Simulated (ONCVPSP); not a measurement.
**Pseudopotential generation for radium: ONCV, PBE, scalar-relativistic.**

ONCVPSP 4.0.1 input, shortened (lines: element, Z, core and valence counts, functional; n l f; lmax; l rc ep ncon nbas qcut; lloc lpopt rc5 dvloc0; l nproj debl; icmod fcfact rcfact), PBE, scalar-relativistic:

```
  Ra 88.00   13    3        4      upf
    1    0    2.00
    2    0    2.00
    2    1    6.00
    3    0    2.00
    3    1    6.00
    3    2   10.00
    4    0    2.00
    4    1    6.00
    4    2   10.00
    4    3   14.00
    5    0    2.00
    5    1    6.00
    5    2   10.00
    6    0    2.00
    6    1    6.00
    7    0    2.00
    2
    0    2.15    0.00    4    7    5.80
    1    2.70    0.00    4    8    6.30
    2    2.90    0.22    4    8    3.50
    4    3    1.60    2.00
    0    2    1.50
    1    1    2.10
    2    2    0.90
    0    0.00    0.00
```

Does this generation succeed?

No. ONCVPSP 4.0.1 stopped with "ERROR pspot: first pseudo wave function has node, program will stop": the optimised pseudo-wave of the first projector has a node, so the radial equation cannot be inverted for a potential. It happened in the s channel.

Time and hardware: the ONCVPSP run behind this lasted 0.27 s of wall time on one thread (processor not recorded).
